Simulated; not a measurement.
Coupled-cluster diagnostics for cyclo-(Cl2GeNMe)2 (C₂H₆Cl₄Ge₂N₂).

Geometry of the singlet (PBE-D4/def2-SVP):

```xyz
16

Ge    0.695    0.758    0.851
Cl    1.349    0.171    2.831
Cl    1.415    2.778    0.555
N    -1.099    0.415    0.532
C    -2.205    0.381    1.474
Ge   -0.700   -0.761   -0.845
Cl   -1.377   -0.260   -2.839
Cl   -1.368   -2.788   -0.475
N     1.081   -0.357   -0.569
C     2.211   -0.379   -1.479
H    -2.141   -0.450    2.211
H    -2.256    1.336    2.037
H    -3.167    0.282    0.929
H     1.867   -0.470   -2.531
H     2.790    0.567   -1.412
H     2.904   -1.223   -1.270
```

Correlated methods freeze 42 core orbitals; core or outer-core shells of Ge are correlated, in sets that lack core-valence functions.

**Question.** Estimate the CCSD(T) correlation energy, the shares of MP2 and (T), T1 and the reference's ⟨S²⟩ for: charge 0, singlet, own geometry in def2-SVP; and the rough time on 2 threads of AMD EPYC 7R13 on a shared host and a share (18 GiB) of an NVIDIA H100 80GB HBM3.

**Answer.** 
```json
{"state": "charge 0, singlet, own geometry", "basis": "def2-SVP", "correlation (eV)": "-46.201", "MP2 share (%)": "93.4", "(T) share (%)": "3.0", "T1": "0.011", "⟨S²⟩ (pure)": "0.00 (0.00)", "wall time": "7 s"}
```
Customary marks for T1 are 0.02 (closed shells), 0.045 (open shells) and about 0.05 (3d metals). T1 stays under 0.02 throughout.
